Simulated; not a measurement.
Values are calculated unless marked as measured or tabulated.
Es IV, 96 electrons, occupied as [Rn] 5f10. Level of theory: Dirac Kohn-Sham, BLYP, spin-unpolarised, spherical densities, point nucleus; open shells fill j = l - 1/2 first (a radial shooting solver on a logarithmic mesh with Libxc functionals).

Spin-orbit splittings of the eigenvalues, e(l+1/2) - e(l-1/2), with zeta = 2 splitting/(2l+1) and mean radii in bohr:

\begin{tabular}{lrrrrr}
shell & occ. & splitting (eV) & zeta (eV) & <r> j=l-1/2 & <r> j=l+1/2 \\ \hline
2p & 6 & 5559 & 3706 & 0.04023 & 0.05148 \\
3p & 6 & 1306 & 870.4 & 0.1228 & 0.1430 \\
3d & 10 & 252.3 & 100.9 & 0.1227 & 0.1285 \\
4p & 6 & 352.8 & 235.2 & 0.2808 & 0.3193 \\
4d & 10 & 62.86 & 25.14 & 0.3133 & 0.3244 \\
4f & 14 & 17.34 & 4.956 & 0.3076 & 0.3129 \\
5p & 6 & 90.70 & 60.46 & 0.5960 & 0.6771 \\
5d & 10 & 13.45 & 5.378 & 0.7416 & 0.7693 \\
5f & 10 & 1.899 & 0.5425 & 1.082 & 1.115 \\
6p & 6 & 14.73 & 9.820 & 1.401 & 1.648 \\
\end{tabular}

Time and hardware: the run behind this took 0.23 s (wall time) on one thread (processor not recorded).
